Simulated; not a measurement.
The numbers below are computed, except where a source is named.
All-electron atom: Re+ in [Xe] 4f14 5d5 6s1. Level of theory: non-relativistic Kohn-Sham, LDA (Slater exchange, Perdew-Wang correlation), spin-unpolarised, spherical densities, point nucleus; relativity is left out, which matters for an element this heavy (a radial shooting solver on a logarithmic mesh with Libxc functionals).

Normalised radial functions P(r) = r R(r), r in bohr:

r               4p
0.0007797   0.0013
0.00123     0.0031
0.001957    0.0077
0.003087    0.0183
0.00487     0.0425
0.007684    0.0950
0.01222     0.2016
0.01928     0.3795
0.03042     0.5943
0.048       0.6476
0.07573     0.1843
0.1204     -0.7364
0.19       -0.7745
0.2998      0.7966
0.473       1.6627
0.7523      0.7708
1.187       0.1038
1.873       0.0029
2.955       0.0000
4.699       0.0000
7.414       0.0000

4p: eigenvalue -423.59 eV, 2 radial nodes at r = 0.0836, 0.245 bohr, <r> = 0.488 bohr, 90 % of the charge inside 0.708 bohr.

Cost: the calculation behind this took 0.1 s on one thread (processor not recorded).
